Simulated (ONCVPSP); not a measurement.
# Np, ONCV: configuration errors across variants

ONCVPSP 4.0.1 input, shortened (lines: element, Z, core and valence counts, functional; n l f; lmax; l rc ep ncon nbas qcut; lloc lpopt rc5 dvloc0; l nproj debl; icmod fcfact rcfact), PBE, non-relativistic:

```
  Np 93.00   13    4        4      upf
    1    0    2.00
    2    0    2.00
    2    1    6.00
    3    0    2.00
    3    1    6.00
    3    2   10.00
    4    0    2.00
    4    1    6.00
    4    2   10.00
    4    3   14.00
    5    0    2.00
    5    1    6.00
    5    2   10.00
    5    3    5.00
    6    0    2.00
    6    1    6.00
    7    0    2.00
    3
    0    3.10    0.00    4    7    4.30
    1    2.00    0.00    3    7    4.80
    2    2.85    0.12    4    8    3.20
    3    1.05    0.00    4    9   12.40
    3    5    1.05    0.00
    0    2    3.90
    1    1    2.00
    2    2    3.80
    3    0    2.60
    3    5.75    1.35
```

In the d channel the program set the typed energies aside and used 0.050, 3.850 Ha.

All-electron excitation energies from the reference (eV): (1) 5f4 6s2 6p6 6d1 7s2 5.914; (2) 5f4 6s2 6p6 6d1 7s1 11.572; (3) 5f4 6s2 6p6 6d1 7s0 21.946; (4) 5f3 6s2 6p6 7s0 82.143.

1 further variants failed, have other tests or too few solved ones, and are left out.

A true bound ghost makes a file unfit for plane-wave use even where its test errors are small: the radial tests pick states by their node count and pass the ghost by.

Errors AE − PS in meV (a dash: test not solved or not reliable):

```csv
change,(1),(2),(3),(4),bound ghosts,GHOST(+) flags above zero
base,-49,-75,-122,-54,"s, p","s, d"
"core correction Teter function, fcfact 5.75, rcfact 1.02",-36,-61,-107,+6.9,"s, p","s, d"
f: rc 0.68,-35,-55,-84,+179,"s, p, d",d
"core correction Teter function, fcfact 5.25, rcfact 1.25",-45,-70,-117,-29,"s, p","s, d"
"all radii but the core radius scaled by about 1.32 (s 4.10, p 2.64, d 3.76, f 1.38 bohr)",-54,-119,-254,+305,"s, p, d","s, d"
"core correction Teter function, fcfact 2, rcfact 1.35",-33,-58,-103,+21,"s, p","s, d"
```

(1) Give the same row for: p: nproj 2.

## Answers

(1) -65, -91, -140, -198; bound ghosts: s, p; GHOST(+) flags above zero: s, d.

Timing: 7 timed runs behind this needed 7 to 8.8 s of wall time each (median 8.1 s), on one thread (processor not recorded).
